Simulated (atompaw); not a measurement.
# Scattering properties, PAW (atompaw) potential for titanium

| Quantity | Value |
| --- | --- |
| Element | titanium (Ti) |
| Generator | atompaw 4.2.0.5 |
| Type | PAW |
| Functional | PBE |
| Relativity | scalar-relativistic |
| Frozen core | [Ar] |
| Valence charge | 4 |
| Reference configuration | 3d2 4s1 4p1 |
| Partial waves | 4s (bound): rc 2.95 bohr; 4s channel at 1.4 Ry: rc 3.00 bohr; 4p (bound): rc 3.00 bohr; 4p channel at 0.35 Ry: rc 3.00 bohr; 3d (bound): rc 3.00 bohr; 3d channel at 4.9 Ry: rc 3.00 bohr |
| Local potential | bessel scheme, radius 2.15 bohr |
| Core correction | smooth core density matched at 1.90 bohr |
| Augmentation charge | sinc compensation charge, radius 2.15 bohr; PAW radius 3.00 bohr; waves and projectors: custom rrkj vanderbiltortho |

The phase is arctan(r·u′/u) with u = r·R(r), unwrapped; energies in Ry, scanned from -2 to 5 Ry. A pole is an energy at which the radial function vanishes at the test radius. The pseudo phase is shifted by a multiple of π to meet the all-electron one at the reference energy, and phase errors are pseudo minus all-electron; the curves can meet again beyond the range given. Levels narrower than the energy grid can be missing from the lists of poles.

| channel | radius (bohr) | reference energy (Ry) | poles, all-electron | poles, pseudo | unbroken range about the reference energy with phases within 0.05 rad | phase error 1 Ry above the reference energy (rad) |
| --- | --- | --- | --- | --- | --- | --- |
| s | 3.02 | -0.38 | 1.11 | 1.11, 4.30 | below 3.1 | -0.000 |
| p | 3.02 | -0.15 | 1.88 | 1.80, 3.99 | below 2.4 | -0.001 |
| d | 3.02 | -0.40 | -0.26, 3.16 | -0.18, 4.29 | -0.4 to -0.3 | +0.356 |

Phases in the d channel:

| E (Ry) | all-electron | pseudo |
| --- | --- | --- |
| -2.00 | 1.332 | 1.383 |
| -1.76 | 1.315 | 1.373 |
| -1.52 | 1.292 | 1.360 |
| -1.28 | 1.261 | 1.341 |
| -1.04 | 1.211 | 1.310 |
| -0.80 | 1.109 | 1.240 |
| -0.56 | 0.658 | 0.880 |
| -0.32 | -1.440 | -1.402 |
| -0.08 | -1.741 | -1.623 |
| 0.16 | -1.861 | -1.682 |
| 0.40 | -1.970 | -1.713 |
| 0.64 | -2.119 | -1.734 |
| 0.88 | -2.382 | -1.752 |
| 1.12 | -2.914 | -1.768 |
| 1.36 | -3.662 | -1.784 |
| 1.60 | -4.133 | -1.801 |
| 1.84 | -4.360 | -1.819 |
| 2.08 | -4.486 | -1.840 |
| 2.32 | -4.564 | -1.865 |
| 2.56 | -4.620 | -1.896 |
| 2.80 | -4.662 | -1.938 |
| 3.04 | -4.697 | -1.998 |
| 3.28 | -4.728 | -2.100 |
| 3.52 | -4.756 | -2.323 |
| 3.76 | -4.784 | -3.076 |
| 4.00 | -4.814 | -4.286 |
| 4.24 | -4.847 | -4.671 |
| 4.48 | -4.888 | -4.829 |
| 4.72 | -4.941 | -4.930 |
| 4.96 | -5.019 | -5.018 |

The atompaw run behind this took 13 s on one thread (processor not recorded).
